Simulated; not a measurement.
Problem. Cf41+, configuration [Kr] 4d10 4f11. All-electron calculation, scalar-relativistic Kohn-Sham, LB94 model potential, spin-polarised, spherical densities, finite nucleus; open shells are filled with parallel spins first (spin-orbit coupling, left out, can overturn this in heavy ions); Fermi nuclear charge, rms radius 5.84 fm (estimated from 0.836 A^(1/3) + 0.57 fm). Program: a radial shooting solver on a logarithmic mesh with Libxc functionals. Some entries of the table are withheld. Estimate them.

orbital,occ.,eigenvalue (eV),<r> (bohr)
1s down,1,-137481.1,0.01238
1s up,1,-137481.1,0.01238
2s down,1,-27637.95,0.05189
2s up,1,-27637.80,0.05189
2p down,3,-22722.93,0.04925
2p up,3,-22722.80,0.04925
3s up,1,-8256.550,0.1338
3s down,1,-8255.868,0.1338
3p up,3,-6909.695,0.1393
3p down,3,-6908.660,0.1393
3d up,5,-5856.773,0.1270
3d down,5,-5856.127,0.1270
4s up,1,-3228.585,(1)
4s down,1,-3222.735,(2)
4p up,3,-2778.099,0.3054
4p down,3,-2772.662,0.3056
4d up,5,-2371.322,(3)
4d down,5,-2365.994,(4)
4f up,7,-1968.798,0.2936
4f down,4,-1963.528,0.2937

Solution. 
(1) 4s up <r> (bohr): 0.2834
(2) 4s down <r> (bohr): 0.2835
(3) 4d up <r> (bohr): 0.3111
(4) 4d down <r> (bohr): 0.3114

Timing: the run behind this took 0.28 s of wall time on one thread (processor not recorded).
